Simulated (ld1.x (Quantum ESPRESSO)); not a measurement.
**Debugging a pseudopotential input (plutonium (Pu), ld1.x (Quantum ESPRESSO) 7.5)**

Command:

```bash
ld1.x < Pu.in > Pu.out
```

Input:

```
&input
   title='Pu', zed=94., rel=1, dft='PBESOL', iswitch=3,
   config='[Rn] 5f6 6d0 7s2 7p0',
   nld=4, rlderiv=4.75, eminld=-6.0, emaxld=5.0, deld=0.02
 /
 &inputp
   pseudotype=5, tm=.true., lloc=-1, rcloc=1.45,
   nlcc=.true., rcore=1.30,
   file_pseudopw='Pu.UPF', file_wfcaegen='ae.wfc', file_wfcncgen='nc.wfc', file_beta='beta', file_chi='chi', file_wfcusgen='us.wfc'
 /
8
6S  1  0   2.00   0.00  1.80  2.10  0.0
7S  2  0   2.00   0.00  1.80  2.10  0.0
6P  2  1   6.00   0.00  2.40  3.15  0.0
7P  3  1   0.00   0.00  2.40  3.15  0.0
6D  3  2   0.00   0.00  3.90  4.40  0.0
6D  3  2   0.00   0.55  3.90  4.40  0.0
5F  4  3   6.00   0.00  1.40  1.70  0.0
5F  4  3   0.00   0.30  1.40  1.70  0.0
 &test
   configts(1)='5f6 6s2 6p6 6d0 7s2 7p0'
 /
```

Output:

```
Program LD1 v.7.5

 %%%%%%%%%%%%%%%%%%%%%%%%%%%%%%%%%%%%%%%%%%%%%%%%%%%%%%%%%%%%%%%%%%%%%%%%%%%%%%
     Error in routine ld1_readin (1):
     specify correct pseudotype
 %%%%%%%%%%%%%%%%%%%%%%%%%%%%%%%%%%%%%%%%%%%%%%%%%%%%%%%%%%%%%%%%%%%%%%%%%%%%%%

     stopping ...
```

Q: This input was made by a single change from one that runs to its end. What was changed?

A: The change: pseudotype changed from 3 to 5. The program refuses the input: "ld1_readin: specify correct pseudotype".
